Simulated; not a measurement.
Reactions of `[F][Sc]([F])[O][SiH3]`.

Isolated molecules relaxed with PBE0-D4/def2-TZVP; ΔE leaves out vibrations. CBS: MP2 limit from def2 TZ/QZ plus the TZ coupled-cluster correction, frozen cores. This one scheme is used for every species. For Ge, Sc, Se outer-core shells are correlated without core-valence functions, which leaves a few kJ/mol of doubt a bond. Scalar relativity is left out up to krypton. Each species was taken in one conformer, which may not be the lowest.

Order these by ΔE at CCSD(T)/CBS, lowest first. (Estimate.)
A. `[F][Sc]([F])[O][SiH3]` + `CC(=N)O` → `C/C(O)=N\[SiH3]` + `[OH][Sc]([F])[F]`
B. `[F][Sc]([F])[O][SiH3]` + `COCS` → `COCS[SiH3]` + `[OH][Sc]([F])[F]`
C. `[F][Sc]([F])[O][SiH3]` + `OBO` → `OB(O)[SiH3]` + `[OH][Sc]([F])[F]`
D. `[F][Sc]([F])[O][SiH3]` + `[GeH3][SeH]` → `[SiH3][Se][GeH3]` + `[OH][Sc]([F])[F]`
E. `[F][Sc]([F])[O][SiH3]` + `BOC[SiH3]` → `BOC([SiH3])[SiH3]` + `[OH][Sc]([F])[F]`

D (+10.2 kcal/mol), B (+12.9 kcal/mol), A (+16.1 kcal/mol), E (+28.8 kcal/mol), C (+35.4 kcal/mol).

Largest T1 diagnostic: 0.017, for `[OH][Sc]([F])[F]`.

Wall-clock times of runs on species here (5 to 14 atoms): PBE0-D4/def2-TZVP relaxation (12 runs), 11 s to 2.1 min each; PBE0-D4/def2-TZVP vibrational analysis (8 runs), 55 s to 3.8 min each. They ran on 2 to 4 threads of various AMD EPYC, Arm Neoverse and Intel Xeon processors (where recorded). Some hosts were shared with other jobs. The program was a development build.
